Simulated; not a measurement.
The numbers below are computed, except where a source is named.
Bk45+, configuration [Kr] 4d10 4f6.

Level of theory: scalar-relativistic Kohn-Sham, SCAN, spin-polarised, spherical densities, finite nucleus; open shells are filled with parallel spins first (spin-orbit coupling, left out, can overturn this in heavy ions); meta-GGA in the generalised Kohn-Sham scheme; Fermi nuclear charge, rms radius 5.82 fm (estimated from 0.836 A^(1/3) + 0.57 fm) (a radial shooting solver on a logarithmic mesh with Libxc functionals).

Energy parts (hartree):
part                       energy
total                 -30801.1877
kinetic                37279.6528
electron-nucleus      -74996.0030
Hartree                 7357.5431
exchange-correlation    -442.3806

Orbitals (lengths in bohr, moments of r in powers of bohr; r(max) is where P^2 peaks; r(90%) holds 90 % of the orbital's charge):
orbital  occ.  eigenvalue (hartree)  r(90%)    r(max)
1s down     1             -4929.329  0.0235  0.007358
1s up       1             -4929.328  0.0235  0.007358
2s up       1             -999.5578  0.0827   0.04440
2s down     1             -999.5298  0.0827   0.04440
2p up       3             -827.3919  0.0819   0.03856
2p down     3             -827.3658  0.0819   0.03856
3s up       1             -308.9599   0.200    0.1259
3s down     1             -308.5556   0.199    0.1258
3p up       3             -261.4416   0.211    0.1299
3p down     3             -260.9726   0.211    0.1298
3d up       5             -223.6851   0.199    0.1066
3d down     5             -223.2916   0.198    0.1065
4s up       1             -127.7321   0.402    0.2745
4s down     1             -127.0550   0.403    0.2747
4p up       3             -111.2917   0.433    0.2931
4p down     3             -110.6719   0.434    0.2933
4d up       5             -96.44636   0.446    0.2916
4d down     5             -95.80580   0.447    0.2920
4f up       6             -82.37826   0.426    0.2430

The highest occupied level is 4f up at -2241.6 eV. The spin density at the nucleus is -202.5 e/bohr^3 (1s -0.1, 2s -63.1, 3s -501.5, 4s 362.2). The density falls to 0.001 e/bohr^3 at r = 0.91 bohr. Summed over all electrons, <r^2> = 2.823 bohr^2, which gives a Langevin (diamagnetic) susceptibility term of -2.24 x 10^-6 cm^3/mol. The electron density at the nucleus is 1.052e+07 e/bohr^3 (large components only). For comparison, the ionisation energy in NIST's Atomic Spectra Database is 2240 eV (theoretical). In exact Kohn-Sham theory the highest level is minus the ionisation energy, but local and semilocal functionals leave it too shallow, through self-interaction and a potential that decays too fast; potentials with the right tail come closer.

Empty levels of this run are not shown, since the potential may be unsettled where no density lies.

Time and hardware: the calculation behind this took 0.21 s (wall time) on one thread (processor not recorded).
